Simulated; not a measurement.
Reaction (substitution at a C–Se bond): `FC1([SeH])C[SiH2]1` + HBr → `FC1(Br)C[SiH2]1` + H₂Se

Calculated with an electronic-structure code (gas phase, PBE0-D4/def2-TZVP geometries, no zero-point term in ΔE). CBS: MP2 limit from def2 TZ/QZ plus the TZ coupled-cluster correction, frozen cores. Functionals use def2-TZVPP. B3LYP here is the variant with VWN-RPA as its local correlation; programs differ in this. For Br, Se outer-core shells are correlated without core-valence functions, which leaves a few kJ/mol of doubt a bond. Scalar relativity is left out up to krypton. One conformer a species, not always the lowest.

| level | ΔE (eV) |
| --- | --- |
| PBE0-D4 | 0.18 |
| B2PLYP | 0.17 |
| PBE0 | 0.16 |
| B3LYP | 0.13 |

Question: What does CCSD(T)/CBS give? (An estimate is asked.)

Answer: the program gave: +0.20 eV. The listed levels differ from it by -0.02, -0.03, -0.04, -0.07 eV.

Largest T1 diagnostic among the species: 0.012.

In def2-TZVPP, CCSD(T) changes the Hartree–Fock value by +0.07 eV (the triples alone add +0.01 eV) and MP2 changes it by +0.09 eV.

CCSD(T)/CBS has its own doubt, a few kJ/mol and more with outer-core shells, so smaller differences from it don't rank the levels.

Wall-clock times of runs on species here (2 to 10 atoms): PBE0-D4/def2-TZVPP single point (4 runs), 0.5 to 4.2 s each; CCSD(T)/def2-TZVPP single point (4 runs), 0.89 s to 4.7 min each. They ran on 2 to 4 threads of various AMD EPYC and Arm Neoverse processors. The hosts were shared, so the times are rough. The program was a development build.
